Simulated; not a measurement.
Results of a calculation; reference values are marked as such.
Species: Po V. Configuration: [Hg]. Level of theory: scalar-relativistic Kohn-Sham, PBE, spin-polarised, spherical densities, finite nucleus; Fermi nuclear charge, rms radius 5.5628 fm (a radial shooting solver on a logarithmic mesh with Libxc functionals).

X-ray form factor f0, the Fourier transform of the density (f0(0) = 80):

| sin(theta)/lambda (1/angstrom) | f0 (electrons) |
|---|---|
| 0.05 | 79.321 |
| 0.1 | 77.390 |
| 0.15 | 74.487 |
| 0.2 | 70.971 |
| 0.25 | 67.181 |
| 0.3 | 63.375 |
| 0.4 | 56.301 |
| 0.5 | 50.271 |
| 0.6 | 45.245 |
| 0.8 | 37.386 |
| 1 | 31.307 |
| 1.25 | 25.269 |
| 1.5 | 20.779 |
| 2 | 15.632 |

Timing: the run behind this needed 0.29 s of wall time on one thread (processor not recorded).
